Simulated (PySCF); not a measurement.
**Bh⁷⁰⁺: ionisation energy**

Bh⁷⁰⁺ [Kr] 4d1 (2D) → Bh⁷¹⁺ [Kr] (1S), as a difference of total energies. Calculation: PySCF 2.14, in an uncontracted even-tempered set (17 s from 12 bohr⁻², ratio 2.5; 14 p from 16 bohr⁻², ratio 2.5; 8 d from 16 bohr⁻², ratio 2.5; 4 f from 66 bohr⁻², ratio 2.7; 3 g from 98 bohr⁻², ratio 2.7); scalar relativity by spin-free X2C-1e. Correlated levels: outer shells: [Ar] 3d10 frozen; virtual orbitals above 40 to 60 times the deepest correlated orbital energy dropped. The calculations carry no spin-orbit coupling.

```
                method  ionisation energy (eV)
                   UHF                  5095.4
    MP2 (outer shells)                  5095.2
SCS-MP2 (outer shells)                  5095.2
   CCSD (outer shells)                  5095.2
CCSD(T) (outer shells)                  5095.2
```

Breit and QED terms and the two-electron picture change are absent.

The reference lies between the lowest fine-structure levels, while these numbers refer to the centres of the terms.

For comparison: 5170 ± 60 eV (theoretical estimate listed by NIST; NIST Atomic Spectra Database, ionization energies).
